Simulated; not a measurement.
Ag(CNMe)Cl (C₂H₃AgClN), 8 atoms. Hardware: 4 threads of Arm Neoverse V2 on a shared host.

In the def2 sets Ag takes a core potential; there is no spin–orbit coupling. Correlated methods freeze 8 core orbitals; core or outer-core shells of Ag are correlated, in sets that lack core-valence functions.

(1) How many basis functions does each of these runs have, and roughly what does it cost? PBE0-D4/def2-TZVP, charge 1 doublet at the geometry of the charge 0 singlet, energy, from earlier orbitals; r2SCAN-D4/def2-TZVP, charge 0 singlet, energy, from earlier orbitals; PBE0-D4/def2-SVP, charge 0 singlet, relaxation, 5 steps; PBE0-D4/def2-TZVPD, charge 0 singlet, energy, from earlier orbitals; PBE-D4/def2-TZVPD, charge -1 doublet at the geometry of the charge 0 singlet, energy, from earlier orbitals; PBE0-D4/def2-SVP, charge 0 singlet, energy, from earlier orbitals; RPA@PBE/def2-TZVP, charge 0 singlet, energy, from earlier orbitals; LC-ωPBE/def2-TZVP, charge 0 singlet, energy, from earlier orbitals; PBE-D4/def2-TZVPD, charge 0 singlet, energy, from earlier orbitals; PBE0-D4/def2-TZVP, charge 0 singlet, energy, from earlier orbitals; PBE-D4/def2-TZVP, charge 0 singlet, energy, from earlier orbitals; LDA (SPW92)/def2-TZVP, charge 0 singlet, energy, from earlier orbitals.

## Answers

(1) Other jobs shared the machine, so times can vary by a factor of up to 3. A dash marks memory too small to be measured apart from the calling script's.

```
                                                                                                        run  functions  fitting or Cholesky vectors  wall time  peak host memory (GiB)
                                     LDA (SPW92)/def2-TZVP, charge 0 singlet, energy, from earlier orbitals        188                         1256      0.9 s                       –
                                          PBE0-D4/def2-SVP, charge 0 singlet, energy, from earlier orbitals        106                         1077      1.3 s                       –
                                          PBE-D4/def2-TZVP, charge 0 singlet, energy, from earlier orbitals        188                         1256      1.5 s                       –
                                         LC-ωPBE/def2-TZVP, charge 0 singlet, energy, from earlier orbitals        188                         1256      1.9 s                       –
                                         PBE0-D4/def2-TZVP, charge 0 singlet, energy, from earlier orbitals        188                         1301      2.4 s                       –
                                         PBE-D4/def2-TZVPD, charge 0 singlet, energy, from earlier orbitals        224                         1313      2.4 s                       –
                                        PBE0-D4/def2-TZVPD, charge 0 singlet, energy, from earlier orbitals        224                         1374      2.9 s                       –
                                       r2SCAN-D4/def2-TZVP, charge 0 singlet, energy, from earlier orbitals        188                         1256      3.3 s                       –
                                         RPA@PBE/def2-TZVP, charge 0 singlet, energy, from earlier orbitals        188                         1339        4 s                       –
                                                    PBE0-D4/def2-SVP, charge 0 singlet, relaxation, 5 steps        106                         1197       10 s                       –
PBE-D4/def2-TZVPD, charge -1 doublet at the geometry of the charge 0 singlet, energy, from earlier orbitals        224                         1639       24 s                       –
 PBE0-D4/def2-TZVP, charge 1 doublet at the geometry of the charge 0 singlet, energy, from earlier orbitals        188                         1301       59 s                    0.73
```
